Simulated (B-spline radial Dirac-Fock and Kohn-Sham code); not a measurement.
## Magnetic form factor of the 6d shell of Md⁺

System: the Md⁺ ion, 1s2 2s2 2p6 3s2 3p6 3d10 4s2 4p6 4d10 4f14 5s2 5p6 5d10 5f11 6s2 6p6 6d2 7s1 (an excited configuration).

The computed values come from a radial finite-basis atomic code: configuration-average Dirac-Fock orbitals. ⟨j_K⟩ is the integral of the 6d radial density with the spherical Bessel function j_K(4πsr), s = sin θ/λ.

```
s (Å⁻¹)     ⟨j0⟩     ⟨j2⟩     ⟨j4⟩
      0   1.0000   0.0000   0.0000
   0.05   0.8702   0.0503   0.0012
    0.1   0.5763   0.1491   0.0139
   0.15   0.2881   0.2134   0.0443
    0.2   0.0957   0.2164   0.0793
   0.25  -0.0005   0.1784   0.1037
    0.3  -0.0331   0.1270   0.1118
   0.35  -0.0333   0.0795   0.1063
    0.4  -0.0209   0.0428   0.0924
   0.45  -0.0066   0.0180   0.0748
    0.5   0.0050   0.0033   0.0569
    0.6   0.0161  -0.0062   0.0273
    0.7   0.0153  -0.0030   0.0090
    0.8   0.0096   0.0028   0.0005
    0.9   0.0038   0.0068  -0.0018
      1   0.0000   0.0082  -0.0008
    1.1  -0.0018   0.0076   0.0012
    1.2  -0.0019   0.0059   0.0031
    1.4   0.0001   0.0021   0.0049
    1.6   0.0020  -0.0002   0.0042
```

Radial moments of the shell: ⟨r²⟩ = 7.581, ⟨r⁴⟩ = 102.8, ⟨r⁶⟩ = 2295 in powers of bohr.
